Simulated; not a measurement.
Problem. Method: scalar-relativistic Kohn-Sham, LDA (Slater exchange, VWN5 correlation), spin-polarised, spherical densities, finite nucleus; open shells are filled with parallel spins first (spin-orbit coupling, left out, can overturn this in heavy ions); Fermi nuclear charge, rms radius of each element as measured or else 0.836 A^(1/3) + 0.57 fm; computed with a radial shooting solver on a logarithmic mesh with Libxc functionals. Response by self-consistent Sternheimer equations with the Hartree and adiabatic LDA kernel, the relativistic mass of each level held fixed and spin-orbit coupling left out. For heavy and open-shell atoms this level of theory can miss by tens of per cent. Rank P+, Bi, Cr+, P3+, Sg+, H, Cu, Es (NIST ground configurations) by static dipole polarisability, largest first.

Solution. Es 113.6, Bi 54.84, Cu 39.09, Sg+ 34.98, Cr+ 14.57, P+ 14.34, P3+ 6.412, H 6.061 bohr^3.

Cost: 8 timed runs behind this took 0.09 to 2.8 s of wall time each (median 0.82 s), on one thread (processor not recorded).
